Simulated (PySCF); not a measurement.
C₅H₁₄Si₂, SMILES C(=C\[Si](C)(C)C)/[SiH3] (GFN2-xTB optimised geometry):

```
21

Si    -2.346    -2.639     3.414
C     -1.717    -1.753     1.880
C     -0.438    -1.565     1.558
Si     0.168    -0.669     0.000
C     -0.481    -1.572    -1.552
C     -0.481     1.127     0.000
C      2.075    -0.669     0.000
H     -1.213    -3.101     4.218
H     -3.170    -1.716     4.203
H     -3.169    -3.784     3.010
H     -2.470    -1.364     1.202
H      0.314    -1.954     2.236
H     -1.566    -1.615    -1.555
H     -0.115    -2.594    -1.598
H     -0.170    -1.070    -2.463
H     -0.117     1.680     0.861
H     -0.168     1.662    -0.892
H     -1.566     1.151     0.033
H      2.470    -0.167    -0.878
H      2.470    -0.159     0.873
H      2.470    -1.680     0.004
```

Calculation: PySCF with CAM-B3LYP/def2-SVP.

Question: What are the frontier orbital energies and the dipole moment?

Answer: HOMO-2 -9.81 eV, HOMO-1 -9.17 eV, HOMO -8.88 eV, LUMO 0.70 eV, LUMO+1 2.25 eV; dipole moment 0.74 D.

On the same geometry PBE/def2-SVP (PySCF) gives HOMO-2 -7.10 eV, HOMO-1 -6.54 eV, HOMO -6.45 eV, LUMO -1.48 eV, LUMO+1 0.40 eV; dipole moment 0.85 D.

Meta-Löwdin charges at CAM-B3LYP/def2-SVP: Si1 0.52, C2 -0.31, C3 -0.31, Si4 0.91, C5 -0.54, C6 -0.54, C7 -0.55, H8 -0.11, H9 -0.11, H10 -0.11, H11 0.09, H12 0.09, H13 0.11, H14 0.11, H15 0.11, H16 0.11, H17 0.11, H18 0.11, H19 0.11, H20 0.11, H21 0.11.
